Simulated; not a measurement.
The numbers below are computed, except where a source is named.
The mean radii <r> (bohr) of the occupied orbitals of an atom or ion are listed with their occupations. Level of theory: Dirac Kohn-Sham, PBE, spin-unpolarised, spherical densities, finite nucleus; Fermi nuclear charge, rms radius of each element as measured or else 0.836 A^(1/3) + 0.57 fm (a radial shooting solver on a logarithmic mesh with Libxc functionals).

| orbital | occ. | <r> |
|---|---|---|
| 1s1/2 | 2 | 0.009320 |
| 2s1/2 | 2 | 0.03817 |
| 2p1/2 | 2 | 0.02928 |
| 2p3/2 | 4 | 0.04324 |
| 3s1/2 | 2 | 0.1017 |
| 3p1/2 | 2 | 0.09357 |
| 3p3/2 | 4 | 0.1185 |
| 3d3/2 | 4 | 0.1008 |
| 3d5/2 | 6 | 0.1074 |
| 4s1/2 | 2 | 0.2183 |
| 4p1/2 | 2 | 0.2133 |
| 4p3/2 | 4 | 0.2583 |
| 4d3/2 | 4 | 0.2494 |
| 4d5/2 | 6 | 0.2611 |
| 4f5/2 | 6 | 0.2401 |
| 4f7/2 | 8 | 0.2455 |
| 5s1/2 | 2 | 0.4301 |
| 5p1/2 | 2 | 0.4353 |
| 5p3/2 | 4 | 0.5223 |
| 5d3/2 | 4 | 0.5489 |
| 5d5/2 | 6 | 0.5740 |
| 6s1/2 | 2 | 0.8651 |
| 6p1/2 | 2 | 0.9148 |
| 5f5/2 | 6 | 0.6502 |
| 5f7/2 | 8 | 0.6654 |
| 6p3/2 | 4 | 1.137 |
| 6d3/2 | 4 | 1.425 |
| 6d5/2 | 6 | 1.531 |
| 7s1/2 | 2 | 2.088 |
| 7p1/2 | 2 | 2.560 |
| 7p3/2 | 1 | 3.847 |

Name the element and its charge. Open shells, if any, fill j = l - 1/2 first.

Answer. Z = 115, moscovium, charge 0: Mc in [Rn] 5f14 6d10 7s2 7p3. The 1s radius gives Z: for a bare nucleus <r> = (2 gamma + 1)/(2Z) with gamma = sqrt(1 - (Z/c)^2), 0.009077 bohr for Z = 115, and screening makes it slightly larger (0.009320 here). The occupations add up to 115, and the charge is Z minus that.

The calculation behind this took 0.32 s on one thread of Arm Neoverse N1. The host was shared with other jobs.
